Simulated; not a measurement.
Reactions of Cl2F2H3NSi2, SMILES `F[SiH](F)N[SiH](Cl)Cl`.

Program: an electronic-structure code. Geometries: PBE0-D4/def2-TZVP. ΔE: electronic, gas phase. CCSD(T)/CBS is the MP2 limit (def2-TZVPP, def2-QZVPP) plus CCSD(T) − MP2 in def2-TZVPP, frozen cores. This one scheme is used for every species. Functionals use def2-TZVPP. For Ge outer-core shells are correlated without core-valence functions, which leaves a few kJ/mol of doubt a bond. Scalar relativity is left out up to krypton. One conformer a species, not always the lowest.

```
                                                                                reaction  CCSD(T)/CBS(def2) (eV)
           `F[SiH](F)N[SiH](Cl)Cl` + `S[SiH2]Cl` → `F[SiH](F)S[SiH2]Cl` + `N[SiH](Cl)Cl`                    0.15
`F[SiH](F)N[SiH](Cl)Cl` + `C[SiH2][GeH3]` → `C[SiH2][SiH](Cl)Cl` + `F[SiH](F)[NH][GeH3]`                    0.79
                        `F[SiH](F)N[SiH](Cl)Cl` + CH₃OH → `CO[SiH](Cl)Cl` + `N[SiH](F)F`                   -0.47
         `F[SiH](F)N[SiH](Cl)Cl` + `C=C[SiH2]S` → `C=C[SiH2]S[SiH](Cl)Cl` + `N[SiH](F)F`                   -0.01
 `F[SiH](F)N[SiH](Cl)Cl` + `F[SiH2][SiH2]F` → `F[SiH2][SiH](Cl)Cl` + `F[SiH2]N[SiH](F)F`                       ?
         `F[SiH](F)N[SiH](Cl)Cl` + `C=C[SiH2]N` → `C=C[SiH2]N[SiH](Cl)Cl` + `N[SiH](F)F`                       ?
         `F[SiH](F)N[SiH](Cl)Cl` + `N[SiH](O)O` → `O[SiH](O)N[SiH](F)F` + `N[SiH](Cl)Cl`                   -0.05
                           `F[SiH](F)N[SiH](Cl)Cl` + H₂S → `F[SiH](F)S` + `N[SiH](Cl)Cl`                    0.21
             `F[SiH](F)N[SiH](Cl)Cl` + `CB[SiH3]` → `CB[SiH](F)F` + `[SiH3]N[SiH](Cl)Cl`                       ?
```

Task: Fill in the missing values. (An estimate is asked.)

Result: The calculation gave: `F[SiH](F)N[SiH](Cl)Cl` + `F[SiH2][SiH2]F` → `F[SiH2][SiH](Cl)Cl` + `F[SiH2]N[SiH](F)F`: -0.14 eV; `F[SiH](F)N[SiH](Cl)Cl` + `C=C[SiH2]N` → `C=C[SiH2]N[SiH](Cl)Cl` + `N[SiH](F)F`: -0.12 eV; `F[SiH](F)N[SiH](Cl)Cl` + `CB[SiH3]` → `CB[SiH](F)F` + `[SiH3]N[SiH](Cl)Cl`: +0.35 eV.

Largest T1 diagnostic: 0.012, for `F[SiH2][SiH2]F`.

Wall times of runs on species here (3 to 14 atoms): PBE0-D4/def2-TZVPP single point (24 runs), 0.25 to 6.5 s each on 2 to 4 threads, plus one NVIDIA H100 GPU for 4 of the runs; MP2/def2-QZVPP single point (19 runs), 3.2 to 51 s each on 2 to 4 threads, plus one NVIDIA H100 GPU for 4 of the runs; PBE0-D4/def2-TZVP relaxation (24 runs), 0.6 s to 2.3 min each on 2 to 4 threads, plus one NVIDIA H100 GPU for 4 of the runs; PBE0-D4/def2-TZVP vibrational analysis (17 runs), 2.9 s to 5.3 min each on 2 to 4 threads. They ran on various AMD EPYC, Arm Neoverse and Intel Xeon processors (where recorded). Some hosts and some GPUs were shared, and the program was a development build.
